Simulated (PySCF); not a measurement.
C2H7BF2Si.
Numbering: `[CH3:1][SiH2:2][CH2:3][B:4]([F:5])[F:6]` (hydrogens: H7, H8, H9 on C1; H10, H11 on Si2; H12, H13 on C3)

Geometry (PBE0-D3(BJ)/def2-SVP, Å), atoms numbered from 1 in this order:
```
atom  x, y, z in Å
C1    -1.729    0.490   -0.055
Si2   -0.538   -0.937   -0.316
C3     1.206   -0.442    0.246
B4     1.689    0.781   -0.566
F5     2.402    0.662   -1.674
F6     1.359    2.017   -0.220
H7    -2.738    0.234   -0.412
H8    -1.800    0.747    1.013
H9    -1.390    1.387   -0.594
H10   -0.973   -2.139    0.462
H11   -0.490   -1.312   -1.764
H12    1.133   -0.197    1.318
H13    1.870   -1.309    0.111
```

Jobs on this species (13 atoms, 56 electrons) with PySCF (density fitting). Hardware of each: an Arm Neoverse V2 with one thread, on a shared host. Times come from a shared host and carry two figures at best. Peak memory is the resident size of the whole Python process, interpreter and libraries included.

```json
{"level and settings": "delta-SCF UKS PBE, pcX-2 on the ionised atom, pcseg-1 elsewhere, spin-free X2C", "work": "ΔSCF core ionisation, 6 holes", "basis functions": "165", "SCF cycles": "?", "wall time": "?", "peak memory": "?"}
{"level and settings": "delta-SCF UKS SCAN, pcX-2 on the ionised atom, pcseg-1 elsewhere, spin-free X2C", "work": "ΔSCF core ionisation, 6 holes", "basis functions": "165", "SCF cycles": "?", "wall time": "?", "peak memory": "?"}
{"level and settings": "delta-SCF UKS SCAN, pcX-1 on the ionised atom, pcseg-1 elsewhere, spin-free X2C", "work": "ΔSCF core ionisation, 6 holes", "basis functions": "145", "SCF cycles": "?", "wall time": "?", "peak memory": "?"}
{"level and settings": "delta-SCF UKS HF, pcX-2 on the ionised atom, pcseg-1 elsewhere, spin-free X2C", "work": "ΔSCF core ionisation, 6 holes", "basis functions": "165", "SCF cycles": "80", "wall time": "28 s", "peak memory": "0.59 GiB"}
{"level and settings": "PBE0-D3(BJ)/def2-SVP, grid level 1", "work": "geometry optimisation from a GFN2-xTB start shaken at random", "basis functions": "123", "SCF cycles": "69", "wall time": "62 s", "peak memory": "0.51 GiB"}
{"level and settings": "delta-SCF UKS SCAN, def2-TZVP on the ionised atom, pcseg-1 elsewhere, spin-free X2C", "work": "ΔSCF core ionisation, 6 holes", "basis functions": "142", "SCF cycles": "90", "wall time": "36 s", "peak memory": "0.50 GiB"}
{"level and settings": "delta-SCF UKS PBE0, pcX-2 on the ionised atom, pcseg-1 elsewhere, spin-free X2C", "work": "ΔSCF core ionisation, 6 holes", "basis functions": "165", "SCF cycles": "80", "wall time": "45 s", "peak memory": "0.71 GiB"}
{"level and settings": "delta-SCF UKS SCAN, pcX-2 on the ionised atom, pcseg-1 elsewhere, non-relativistic", "work": "ΔSCF core ionisation, 6 holes", "basis functions": "165", "SCF cycles": "93", "wall time": "39 s", "peak memory": "0.57 GiB"}
{"level and settings": "delta-SCF UKS B3LYP, pcX-2 on the ionised atom, pcseg-1 elsewhere, spin-free X2C", "work": "ΔSCF core ionisation, 6 holes", "basis functions": "165", "SCF cycles": "82", "wall time": "46 s", "peak memory": "0.64 GiB"}
```

Problem. Fill in the missing figures.

Solution. 
- delta-SCF UKS PBE, pcX-2 on the ionised atom, pcseg-1 elsewhere, spin-free X2C; ΔSCF core ionisation, 6 holes: 24 s, 0.59 GiB, 90 SCF cycles
- delta-SCF UKS SCAN, pcX-2 on the ionised atom, pcseg-1 elsewhere, spin-free X2C; ΔSCF core ionisation, 6 holes: 40 s, 0.55 GiB, 95 SCF cycles
- delta-SCF UKS SCAN, pcX-1 on the ionised atom, pcseg-1 elsewhere, spin-free X2C; ΔSCF core ionisation, 6 holes: 32 s, 0.50 GiB, 92 SCF cycles

Problem. What do all jobs in the table cost together?

Solution. About 5.9 min; the longest takes about 18 % of that, and about 2.6 times as long as the shortest.
